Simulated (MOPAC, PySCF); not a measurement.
Isomers of C2H2N2. All species are isolated molecules in the gas phase. Strings in code marks are SMILES.

Quantity: electronic energy of isomers of C2H2N2 relative to `C=NC#N`, in eV. Semi-empirical values (MOPAC) are differences of heats of formation.

Level 1: B3LYP-D3(BJ)/def2-TZVP (PySCF)
Level 2: PBE-D3(BJ)/def2-TZVP // B3LYP-D3(BJ)/def2-TZVP (PySCF)
Level 3: B3LYP/3-21G // B3LYP-D3(BJ)/def2-TZVP (PySCF)
Level 4: PM6 // B3LYP-D3(BJ)/def2-TZVP (MOPAC)

| species | level 2 | level 3 | level 4 |
|---|---|---|---|
| `N=C=C=N` | 1.14 | 1.42 | 0.89 |
| `[H]/N=c1\cn1` | 1.29 | 2.44 | 2.14 |

Question: What does level 1 give for each?

Answer: 
- `N=C=C=N`: 1.33
- `[H]/N=c1\cn1`: 1.52
